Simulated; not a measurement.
## Which is lower?

The two ends of one reaction step of CH6O2SSi, closed shell (PBE0-D4/def2-TZVP).

A:

H1  (-0.266, -1.976, -0.424)
S2  (-0.767, -0.938, -1.152)
C3  (-0.041, 0.329, -0.165)
Si4  (-0.425, 2.134, -0.714)
O5  (0.659, 0.128, 0.805)
H6  (0.990, -1.709, 1.223)
O7  (0.866, -2.658, 1.054)
H8  (-1.278, 2.129, -1.927)
H9  (0.875, 2.794, -0.982)
H10  (-1.119, 2.793, 0.418)
H11  (0.507, -3.025, 1.864)
(Å)

B:

H1  (0.178, -2.561, 0.164)
S2  (-0.850, -0.930, -1.173)
C3  (-0.125, 0.246, -0.281)
Si4  (-0.395, 2.089, -0.675)
O5  (0.669, 0.050, 0.743)
H6  (0.785, -0.928, 0.931)
O7  (0.782, -2.573, 0.932)
H8  (-1.256, 2.208, -1.871)
H9  (0.930, 2.717, -0.907)
H10  (-1.039, 2.721, 0.505)
H11  (0.320, -3.038, 1.634)
(Å)

Computed with an electronic-structure code (basis: def2-TZVPP); correlated methods freeze the cores. B3LYP uses VWN-RPA correlation.

**Question.** Which structure is lower at CCSD(T), and by how much? (An estimate is asked for; the value comes from the calculation.)

**Answer.** Computed: B, by 2.70 kcal/mol (electronic energy, against the other). By their contacts, A is a complex of CH₄OSSi ([O][C]([SiH3])[SH]) + H₂O and B is a complex of CH₄OSSi ([OH][C]([SiH3])[S]) + H₂O.

All methods give the same order:

```tsv
method	E(B) − E(A) (kcal/mol)
SPW92	-5.93
PBE-D4	-2.17
BLYP-D4	-0.80
r2SCAN-D4	-2.29
B97M-V	-1.38
PBE0-D4	-3.12
B3LYP-D4	-1.84
r2SCAN0-D4	-3.26
BHLYP-D4	-2.48
CAM-B3LYP-D4	-2.40
wB97X-V	-1.86
wB97M-V	-3.01
B2PLYP	-2.27
PBE-QIDH	-3.69
RPA on PBE	-1.97
HF	-0.69
MP2	-3.51
CCSD	-2.23
CCSD(T)	-2.70
```

T1 diagnostic: at most 0.017.

Labels in which every atom is bracketed show which atoms are joined, not bond orders.

For scale, one of the runs: CCSD(T)/def2-TZVPP, 261 basis functions, launched by `dft run in.yaml --threads 8 --pin off --events-out ev --progress --plain --max-ram 19148MiB`. Time: 23 s of wall clock on 8 CPU threads of an Intel Xeon 6975P-C; the host was shared. Peak host memory: 6.6 GiB.
